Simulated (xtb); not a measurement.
The aim was a calculation of CH2NO (SMILES N[C]=O), doublet, at a GFN2-xTB geometry with GFN2-xTB with ALPB(water) in xtb.

Here is a job for xtb.
```
$ xtb mol.xyz --gfn 2 --chrg 0 --uhf 1 --alpb chcll3 --json

# file mol.xyz
5

O     -0.26239492     1.20792016    -0.01400583
C     -0.41467571     0.01679901     0.00061495
N      0.43485650    -0.99377497     0.01109142
H      0.09501155    -1.93993374     0.02313653
H      1.44820656    -0.86779678     0.00758046
```

It wrote (shortened):

```
   ID    Z sym.   atoms
    1    8 O      1
    2    6 C      2
    3    7 N      3
    4    1 H      4, 5

           -------------------------------------------------
          |                Calculation Setup                |
           -------------------------------------------------

########################################################################
[ERROR] Program stopped due to fatal error
-2- Could not setup defaults
-1- solv_model_loadInternalParam: solvent: 'chcll3' is not parametrized
########################################################################
```

Why isn't this the intended calculation, and what should change?

The solvent name is misspelt. The program stops before any SCF cycle: `-1- solv_model_loadInternalParam: solvent: 'chcll3' is not parametrized`. Mend: a solvent from the ALPB list, here water, the intended one.
```diff
-$ xtb mol.xyz --gfn 2 --chrg 0 --uhf 1 --alpb chcll3 --json
+$ xtb mol.xyz --gfn 2 --chrg 0 --uhf 1 --alpb water --json
```
The mended run converges to -10.07378 Eh.
